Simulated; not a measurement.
Consider the formal exchange of groups at a B–C bond: `BC=C1CC1` + `C[As](C)[SiH3]` → `B[As](C)[SiH3]` + `CC=C1CC1`.

Isolated molecules relaxed with PBE0-D4/def2-TZVP; ΔE leaves out vibrations. CCSD(T)/CBS is the MP2 limit (def2-TZVPP, def2-QZVPP) plus CCSD(T) − MP2 in def2-TZVPP, frozen cores. For As outer-core shells are correlated without core-valence functions, which leaves a few kJ/mol of doubt a bond. Scalar relativity is left out up to krypton. Close contacts that the SMILES don't draw, and that count in the energies: H···B 1.36 Å in `B[As](C)[SiH3]`.

`BC=C1CC1`:

Z-matrix (Å, degrees):
```
C
C 1 1.528
C 1 1.455 2 58.4
H 1 1.085 2 118.0 3 107.8
H 1 1.085 2 118.0 3 -107.8
H 2 1.085 1 118.1 3 107.7
H 2 1.085 1 118.1 3 -107.7
C 3 1.335 1 147.5 2 179.9
B 8 1.526 3 120.7 1 0.0
H 8 1.089 3 116.9 1 -179.9
H 9 1.198 8 119.3 3 0.1
H 9 1.198 8 121.4 3 -179.9
```

`C[As](C)[SiH3]`:

Cartesian coordinates in Å:
```
C -0.720 -0.844 -1.390
As 0.905 0.033 -0.688
C 0.080 1.764 -0.213
Si 0.763 -0.899 1.474
H -0.521 -1.906 -1.536
H -1.572 -0.723 -0.720
H -0.958 -0.401 -2.358
H -0.848 1.636 0.345
H 0.784 2.347 0.381
H -0.126 2.309 -1.136
H 1.739 -0.232 2.378
H -0.605 -0.732 2.045
H 1.080 -2.352 1.419
```

`B[As](C)[SiH3]`:

```xyz
12

B    -0.201    0.151   -1.448
As   -1.382   -0.217    0.285
C    -0.504    1.083    1.510
Si    0.492   -1.428   -0.133
H     0.295    1.240   -1.445
H    -0.712   -0.286   -2.438
H    -0.699    0.792    2.542
H     0.569    1.161    1.347
H    -0.959    2.056    1.321
H     1.720   -1.213    0.666
H     0.953   -0.569   -1.457
H     0.427   -2.770   -0.750
```

`CC=C1CC1`:

Z-matrix (Å, degrees):
```
C
C 1 1.492
H 1 1.095 2 111.1
H 1 1.095 2 111.1 3 118.6
H 1 1.091 2 111.1 3 -120.7
C 2 1.317 1 124.4 3 120.5
H 2 1.088 1 117.2 3 -59.5
C 6 1.456 2 148.9 1 -180.0
C 6 1.459 2 147.8 1 -0.0
H 8 1.086 6 118.9 2 -73.7
H 8 1.086 6 118.9 2 73.6
H 9 1.086 6 118.9 2 73.7
H 9 1.086 6 118.9 2 -73.7
```

```csv
level,ΔE (kcal/mol)
MP2/def2-QZVPP,-3.0
HF/CBS(def2),15.5
```

(1) What does CCSD(T)/CBS give? (Best estimate.)

Largest T1 diagnostic among the species: 0.012.

Answers

(1) The program gave: -1.6 kcal/mol. The listed levels differ from it by -1.4, 17.1 kcal/mol.

In def2-TZVPP, CCSD(T) changes the Hartree–Fock value by −15.8 kcal/mol (the triples alone add −2.1 kcal/mol) and MP2 changes it by −17.7 kcal/mol. From PBE to PBE0 (25 % exact exchange), in def2-TZVPP and without D4, ΔE moves by +1.6 kcal/mol.

CCSD(T)/CBS has its own doubt, a few kJ/mol and more with outer-core shells, so smaller differences from it don't rank the levels.

Wall-clock times of runs on species here (12 to 13 atoms): PBE0-D4/def2-TZVPP single point (4 runs), 1.4 to 4.2 s each; PBE0-D4/def2-TZVP relaxation (4 runs), 13 to 24 s each; MP2/def2-QZVPP single point (4 runs), 17 to 28 s each; CCSD(T)/def2-TZVPP single point (4 runs), 45 s to 3.5 min each; PBE0-D4/def2-TZVP vibrational analysis, 3.1 min. They ran on 4 threads of various Arm Neoverse and Intel Xeon processors (where recorded). Some hosts were shared, and the program was a development build.
